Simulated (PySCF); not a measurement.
Species: [(Me)3Ti]2NH, C6H19NTi2 (singlet state).
Structure used (PBE0-D3(BJ)/def2-SVP), in Å, numbered top down from 1:
```xyz
28
C6H19NTi2 angstrom
Ti     0.241   -1.500    0.683
C     -1.776   -1.326    1.068
C      0.493   -2.680   -0.992
C      1.171   -2.477    2.242
N      1.017    0.179    0.386
Ti     0.155    1.582   -0.504
C     -0.996    0.840   -2.048
C      1.531    2.915   -1.266
C     -1.054    2.624    0.805
H     -2.295   -2.169    0.578
H     -1.914   -1.409    2.161
H     -2.228   -0.381    0.724
H      1.563   -2.750   -1.251
H      0.111   -3.693   -0.772
H     -0.054   -2.269   -1.856
H      0.652   -3.438    2.403
H      1.112   -1.878    3.167
H      2.231   -2.682    2.010
H      1.988    0.323    0.683
H     -1.808    1.555   -2.270
H     -0.344    0.751   -2.935
H     -1.441   -0.146   -1.836
H      0.974    3.733   -1.758
H      2.162    3.345   -0.470
H      2.175    2.421   -2.014
H     -0.439    3.410    1.280
H     -1.484    1.987    1.594
H     -1.871    3.108    0.242
```

Theory: PySCF 2.14.0, density-fitted response routines, TDDFT wB97X-D/def2-SVPD, vertical, gas phase, core orbitals frozen in the response.

| state | E (eV) | λ (nm) | f | \|μ\| (D) | main configurations (H = HOMO, L = LUMO) |
| --- | --- | --- | --- | --- | --- |
| S1 | 3.81 | 325.5 | 0.0003 | 0.13 | H→L (28%), H-1→L+2 (27%), H→L+4 (9%) |
| S2 | 3.81 | 325.1 | 0.0001 | 0.10 | H→L+2 (35%), H-1→L (17%), H-1→L+1 (9%) |
| S3 | 3.98 | 311.3 | 0.0003 | 0.13 | H-2→L (27%), H-2→L+2 (13%), H-1→L+2 (9%) |
| S4 | 4.00 | 310.3 | 0.0002 | 0.10 | H-3→L (20%), H-3→L+2 (18%), H-1→L+1 (13%) |
| S5 | 4.05 | 306.1 | 0.0004 | 0.17 | H-2→L+1 (26%), H-3→L+3 (16%), H-3→L+1 (16%) |
| S6 | 4.06 | 305.3 | 0.0012 | 0.28 | H-2→L+3 (24%), H-3→L+1 (16%), H-1→L+1 (16%) |
| S7 | 4.21 | 294.8 | 0.0004 | 0.16 | H→L+1 (39%), H-3→L+2 (12%), H-1→L+3 (9%) |
| S8 | 4.23 | 293.2 | 0.0012 | 0.27 | H→L+3 (17%), H-3→L+1 (16%), H-1→L+1 (16%) |
| S9 | 4.54 | 273.3 | 0.0002 | 0.10 | H-4→L (35%), H-5→L+2 (31%) |
| S10 | 4.56 | 272.1 | 0.0000 | 0.02 | H-4→L+2 (42%), H-5→L (30%) |
| S11 | 4.69 | 264.6 | 0.0011 | 0.25 | H-4→L+1 (52%), H-5→L+3 (23%) |
| S12 | 4.73 | 262.0 | 0.0010 | 0.23 | H-6→L (36%), H→L (33%) |
| S13 | 4.76 | 260.4 | 0.0002 | 0.11 | H-5→L+1 (44%), H-4→L+3 (32%) |
| S14 | 4.87 | 254.8 | 0.0001 | 0.07 | H-1→L (26%), H→L+2 (21%), H-1→L+4 (15%) |
| S15 | 4.96 | 249.7 | 0.0066 | 0.59 | H-6→L (32%), H→L+4 (18%), H-6→L+1 (9%) |

Triplets, Tamm–Dancoff:

```json
{"state": "T1", "E (eV)": "3.55", "λ (nm)": "349.7", "main configurations (H = HOMO, L = LUMO)": "H-1→L+2 (17%), H→L (14%), H→L+2 (13%)"}
{"state": "T2", "E (eV)": "3.55", "λ (nm)": "349.4", "main configurations (H = HOMO, L = LUMO)": "H→L+2 (24%), H→L (13%), H-1→L+2 (12%)"}
{"state": "T3", "E (eV)": "3.64", "λ (nm)": "340.5", "main configurations (H = HOMO, L = LUMO)": "H-2→L (27%), H-2→L+2 (26%)"}
{"state": "T4", "E (eV)": "3.66", "λ (nm)": "339.2", "main configurations (H = HOMO, L = LUMO)": "H-3→L+2 (33%), H-3→L (22%)"}
```

The lowest singlet lies at 3.81 eV (325 nm, ultraviolet) and is dark (f under 0.0005); its leading configuration is HOMO→LUMO (28%). The most intense listed level is S15 at 4.96 eV (250 nm, f = 0.0066), 1.16 eV above S1. It is the last of those listed, so stronger ones may follow. S1/S2 and S5/S6 lie within about 0.01 eV of each other in each set. Löwdin shares by element: HOMO carbon 38% or more, titanium 27% (atoms not listed hold the other 36%); LUMO titanium 77%, nitrogen 6% (atoms not listed hold the other 17%). The listed states span 1.16 eV, and the widest gap between neighbours is 0.31 eV (S8 to S9). Weighted by f, the mean energy of these states is 4.65 eV. Of the 15 states listed, none reaches f = 0.01 and 10 stay under 0.0005. Only the lowest 15 singlets were computed, as vertical energies without vibronic structure.

Cost: the TDDFT wB97X-D/def2-SVPD run behind this (28 atoms in its input) took 3.5 min on 2 threads of Intel Xeon Platinum 8488C, with a peak memory of 3 GiB. The host was shared with other jobs, which can slow a run.
